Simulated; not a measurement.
Steps of a relaxation of C$_{4}$H$_{13}$NSi (`CC(C)(C)N[SiH3]`) with RKS PBE0-D4/def2-TZVP.

```sh
$ dft run in.yaml --threads 4 --pin off --events-out ev --progress --plain --max-ram 11315MiB
```

```yaml
crystal:
  periodic: [false, false, false]
  atoms:
    - {symbol: C, position_ang: [-0.510712, -1.620200, 0.016842]}
    - {symbol: C, position_ang: [0.329717, -0.333982, -0.141305]}
    - {symbol: C, position_ang: [1.828760, -0.683887, -0.113542]}
    - {symbol: C, position_ang: [-0.015667, 0.348647, -1.474777]}
    - {symbol: N, position_ang: [0.059493, 0.607479, 0.960100]}
    - {symbol: Si, position_ang: [-1.269828, 1.737576, 1.077134]}
    - {symbol: H, position_ang: [-0.308370, -2.346081, -0.798228]}
    - {symbol: H, position_ang: [-1.594698, -1.384551, 0.007053]}
    - {symbol: H, position_ang: [-0.280402, -2.120079, 0.980842]}
    - {symbol: H, position_ang: [2.441790, 0.232973, -0.220537]}
    - {symbol: H, position_ang: [2.094451, -1.387772, -0.928207]}
    - {symbol: H, position_ang: [2.101459, -1.166832, 0.848753]}
    - {symbol: H, position_ang: [0.569763, 1.280665, -1.605125]}
    - {symbol: H, position_ang: [0.204121, -0.326617, -2.324939]}
    - {symbol: H, position_ang: [-1.094824, 0.607123, -1.530933]}
    - {symbol: H, position_ang: [0.386871, 0.245241, 1.861152]}
    - {symbol: H, position_ang: [-1.203224, 2.272662, 2.482275]}
    - {symbol: H, position_ang: [-2.653706, 1.156245, 0.857884]}
    - {symbol: H, position_ang: [-1.126694, 2.876991, 0.101859]}
basis:
  gaussian: {orbitals: def2-TZVP}
hamiltonian: {xc: pbe0, dispersion: d4}
relax: {f_tol: 0.005, max_steps: 150}
```

Positions (Å) and forces (eV/Å) along the path, 6 of 8 steps:

```xyz
19
step=1 energy=-13720.6386 eV
C    -0.511   -1.620    0.017   -0.088   -0.130    0.030
C     0.330   -0.334   -0.141   -0.007   -0.026   -0.013
C     1.829   -0.684   -0.114    0.142   -0.029    0.027
C    -0.016    0.349   -1.475   -0.038    0.085   -0.103
N     0.059    0.607    0.960   -0.289   -0.002    0.250
Si   -1.270    1.738    1.077    0.285   -0.212    0.029
H    -0.308   -2.346   -0.798   -0.074    0.369    0.375
H    -1.595   -1.385    0.007    0.529   -0.088    0.003
H    -0.280   -2.120    0.981   -0.096    0.254   -0.457
H     2.442    0.233   -0.221   -0.309   -0.432    0.038
H     2.094   -1.388   -0.928   -0.152    0.336    0.374
H     2.101   -1.167    0.849   -0.151    0.230   -0.448
H     0.570    1.281   -1.605   -0.271   -0.451    0.076
H     0.204   -0.327   -2.325   -0.093    0.302    0.416
H    -1.095    0.607   -1.531    0.499   -0.127    0.044
H     0.387    0.245    1.861   -0.211    0.223   -0.568
H    -1.203    2.273    2.482   -0.020   -0.121   -0.309
H    -2.654    1.156    0.858    0.357    0.106    0.031
H    -1.127    2.877    0.102   -0.015   -0.286    0.205
19
step=2 energy=-13720.7123 eV
C    -0.507   -1.609    0.018   -0.022   -0.014    0.010
C     0.326   -0.331   -0.138    0.016    0.011   -0.007
C     1.815   -0.681   -0.113    0.023   -0.006    0.001
C    -0.018    0.350   -1.461   -0.006    0.005   -0.020
N     0.060    0.607    0.956   -0.230    0.065    0.098
Si   -1.259    1.726    1.071    0.244   -0.187   -0.030
H    -0.304   -2.322   -0.792   -0.025    0.106    0.111
H    -1.579   -1.373    0.008    0.148   -0.032    0.002
H    -0.277   -2.104    0.970   -0.030    0.070   -0.132
H     2.421    0.226   -0.226   -0.083   -0.125    0.011
H     2.071   -1.380   -0.919   -0.038    0.094    0.106
H     2.084   -1.156    0.840   -0.041    0.067   -0.132
H     0.563    1.271   -1.588   -0.079   -0.128    0.019
H     0.200   -0.319   -2.301   -0.030    0.090    0.110
H    -1.086    0.606   -1.514    0.146   -0.036    0.007
H     0.381    0.247    1.848   -0.036    0.063   -0.147
H    -1.200    2.256    2.462   -0.021   -0.019   -0.077
H    -2.619    1.136    0.841    0.076    0.029    0.013
H    -1.112    2.844    0.095   -0.013   -0.052    0.058
19
step=3 energy=-13720.7204 eV
C    -0.507   -1.603    0.018    0.009    0.004    0.001
C     0.325   -0.329   -0.137    0.005   -0.007   -0.010
C     1.809   -0.679   -0.114   -0.015    0.003    0.006
C    -0.018    0.349   -1.456    0.001    0.004    0.012
N     0.057    0.603    0.957   -0.086    0.035    0.022
Si   -1.252    1.718    1.066    0.069   -0.042   -0.006
H    -0.305   -2.310   -0.790    0.000   -0.010   -0.009
H    -1.574   -1.369    0.010   -0.009    0.003    0.001
H    -0.276   -2.098    0.965    0.001   -0.007    0.009
H     2.414    0.223   -0.229    0.008    0.008   -0.003
H     2.062   -1.377   -0.916    0.000   -0.005   -0.006
H     2.079   -1.151    0.836    0.006   -0.005    0.010
H     0.559    1.266   -1.582    0.005    0.011   -0.005
H     0.200   -0.317   -2.293    0.002   -0.006   -0.004
H    -1.082    0.602   -1.510   -0.012    0.004   -0.003
H     0.383    0.250    1.845    0.025    0.001   -0.006
H    -1.205    2.251    2.452   -0.002    0.004    0.010
H    -2.607    1.130    0.836   -0.007   -0.004   -0.011
H    -1.106    2.836    0.098   -0.002    0.008   -0.007
19
step=4 energy=-13720.7209 eV
C    -0.503   -1.612    0.021   -0.003   -0.011   -0.007
C     0.321   -0.333   -0.135    0.004    0.028    0.029
C     1.807   -0.673   -0.115   -0.004    0.002   -0.015
C    -0.030    0.345   -1.453    0.014   -0.013   -0.018
N     0.048    0.596    0.961   -0.001   -0.021   -0.015
Si   -1.241    1.728    1.062    0.003   -0.035    0.020
H    -0.294   -2.320   -0.785    0.000   -0.004   -0.002
H    -1.571   -1.385    0.009   -0.003    0.007    0.005
H    -0.272   -2.103    0.970    0.004    0.001   -0.001
H     2.406    0.231   -0.240    0.002    0.002   -0.002
H     2.060   -1.375   -0.913    0.005    0.000   -0.005
H     2.085   -1.136    0.836   -0.008   -0.003    0.007
H     0.543    1.265   -1.583   -0.003   -0.004    0.005
H     0.189   -0.321   -2.289   -0.005    0.006   -0.006
H    -1.096    0.592   -1.504    0.001    0.001    0.004
H     0.391    0.250    1.844    0.001    0.015    0.018
H    -1.228    2.222    2.464    0.010    0.022   -0.015
H    -2.594    1.158    0.783   -0.019    0.002   -0.014
H    -1.063    2.866    0.122    0.001    0.005    0.012
19
step=6 energy=-13720.7214 eV
C    -0.501   -1.617    0.018    0.001   -0.006   -0.004
C     0.319   -0.336   -0.134   -0.005   -0.005    0.001
C     1.806   -0.672   -0.113    0.000    0.000    0.002
C    -0.031    0.344   -1.451    0.001   -0.005   -0.003
N     0.039    0.588    0.964    0.007    0.020    0.008
Si   -1.243    1.727    1.062    0.009   -0.017    0.006
H    -0.297   -2.321   -0.794   -0.002    0.000    0.001
H    -1.570   -1.390    0.015    0.002   -0.003    0.000
H    -0.264   -2.113    0.963   -0.001    0.000   -0.002
H     2.404    0.234   -0.234    0.000    0.002    0.000
H     2.062   -1.370   -0.914    0.001    0.000    0.000
H     2.083   -1.138    0.837   -0.001   -0.002    0.000
H     0.542    1.265   -1.578   -0.001    0.002    0.001
H     0.188   -0.319   -2.290   -0.002    0.001    0.002
H    -1.097    0.591   -1.502    0.001    0.001    0.001
H     0.397    0.255    1.847   -0.009    0.006   -0.009
H    -1.221    2.236    2.458    0.000    0.000    0.002
H    -2.600    1.166    0.783   -0.004    0.002   -0.001
H    -1.060    2.863    0.119    0.002    0.004   -0.005
19
step=8 energy=-13720.7214 eV
C    -0.501   -1.617    0.018    0.000    0.000    0.000
C     0.320   -0.336   -0.134   -0.002   -0.001    0.000
C     1.807   -0.671   -0.113    0.000    0.000    0.000
C    -0.032    0.344   -1.451    0.000    0.000    0.000
N     0.040    0.589    0.963    0.002    0.000    0.002
Si   -1.242    1.728    1.062    0.000    0.000   -0.001
H    -0.296   -2.321   -0.794    0.000    0.000    0.000
H    -1.570   -1.391    0.015    0.000    0.000    0.000
H    -0.263   -2.114    0.963    0.000    0.000    0.000
H     2.404    0.235   -0.231    0.000    0.001    0.000
H     2.063   -1.368   -0.915    0.000    0.000    0.000
H     2.083   -1.140    0.836    0.000    0.000    0.000
H     0.542    1.264   -1.579    0.000    0.000    0.000
H     0.186   -0.320   -2.290    0.000    0.000    0.000
H    -1.097    0.592   -1.500    0.000    0.000    0.000
H     0.393    0.254    1.847    0.000    0.000    0.000
H    -1.220    2.236    2.458    0.000    0.000    0.000
H    -2.600    1.167    0.783   -0.001    0.000    0.000
H    -1.058    2.864    0.119    0.000    0.000    0.000
```

Run time 68 s (4 threads of an Arm Neoverse V2 on a shared host); peak host memory 0.96 GiB.
